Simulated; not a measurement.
A set of 12 reactions (isomerisation), with CCSD(T)/CBS values in kJ/mol:

```tsv
reaction	ΔE
`CC(C)[Si]O` → `C1C[SiH2]CO1`	75.4
`[SiH3]CB[AsH2]` → `B[As](C)[SiH3]`	3.8
`C=C/C=C\C` → `CC=C1CC1`	79.1
`CC1=COC1` → `CC1(O)C=C1`	50.3
`C1[SiH2][SiH2]S1` → `[SiH3][SiH]1CS1`	37.0
`CC[NH][GeH3]` → `C[NH][GeH2][CH3]`	-25.2
`COCCC#N` → `CC1(O)C=NC1`	61.9
`OC1(O)C=CS1` → `O=S1(=O)C=CC1`	47.9
`CC(C)=N` → `C=CNC`	63.6
`[SiH3]C1BN[SiH2]1` → `C[SiH2]B1N[SiH2]1`	132.5
`O=COC(F)[SiH3]` → `CC(=O)O[SiH2]F`	-397.5
`FC1(F)CC=N1` → `N=C1[C@@H](F)[C@@H]1F`	144.4
```

Computed with an electronic-structure code on PBE0-D4/def2-TZVP structures; ΔE is electronic, products minus reactants. CCSD(T)/CBS adds triple-zeta CCSD(T) − MP2 to the extrapolated MP2 energy (def2 sets, frozen cores). Functionals use def2-TZVPP. B3LYP here is the variant with VWN-RPA as its local correlation; programs differ in this. For As, Ge outer-core shells are correlated without core-valence functions, which leaves a few kJ/mol of doubt a bond. Scalar relativity is left out up to krypton. One conformer a species, not always the lowest. Close contacts that the SMILES don't draw, and that count in the energies: H···B 1.36 Å in `B[As](C)[SiH3]`.

(1) Give the mean, mean absolute and largest difference (level minus CCSD(T)/CBS, kJ/mol) for: PBE-D4, r2SCAN-D4, PBE0-D4, B2PLYP, PBE, r2SCAN, PBE0, B3LYP, SCS-MP2/def2-TZVPP, CCSD(T)/def2-TZVPP, HF/def2-QZVPP, MP2/def2-QZVPP, SCS-MP2/def2-QZVPP, CCSD/CBS(def2). (Best estimate.)

The largest T1 diagnostic in the set is 0.017, for `O=S1(=O)C=CC1` (customary mark 0.02).

CCSD(T)/CBS is a level of theory with its own doubt, and the functionals carry their triple-zeta basis error, so these figures describe this set and don't rank the functionals.

Answers

(1) Computed: 
| level | mean | mean absolute | largest |
| --- | --- | --- | --- |
| PBE-D4 | -6.2 | 14.2 | 36.9 |
| r2SCAN-D4 | -6.0 | 8.6 | -18.5 |
| PBE0-D4 | -5.2 | 10.2 | 20.3 |
| B2PLYP | 1.1 | 5.7 | 18.7 |
| PBE | -6.5 | 14.7 | 37.0 |
| r2SCAN | -6.1 | 8.7 | -18.7 |
| PBE0 | -5.5 | 10.6 | 20.4 |
| B3LYP | 1.1 | 10.5 | -22.1 |
| SCS-MP2/def2-TZVPP | 2.1 | 4.3 | 18.1 |
| CCSD(T)/def2-TZVPP | 2.9 | 4.0 | 16.2 |
| HF/def2-QZVPP | 11.3 | 15.5 | 66.6 |
| MP2/def2-QZVPP | -3.3 | 6.7 | -16.2 |
| SCS-MP2/def2-QZVPP | 0.3 | 4.8 | 14.0 |
| CCSD/CBS(def2) | 1.2 | 2.6 | 10.2 |

Wall times of runs on species here (9 to 13 atoms): PBE-D4/def2-TZVPP single point (24 runs), 1.5 to 7 s each on 2 to 4 threads; r2SCAN-D4/def2-TZVPP single point (24 runs), 2.2 to 10 s each on 2 to 4 threads; PBE0-D4/def2-TZVP relaxation (24 runs), 13 to 68 s each on 2 to 4 threads, plus one NVIDIA H100 GPU for one of the runs; CCSD(T)/def2-TZVPP single point (24 runs), 6 s to 7.8 min each on 2 to 4 threads, plus one NVIDIA H100 GPU for one of the runs. They ran on various AMD EPYC, Arm Neoverse and Intel Xeon processors (where recorded). Some hosts and some GPUs were shared, so the times are rough. The program was a development build.
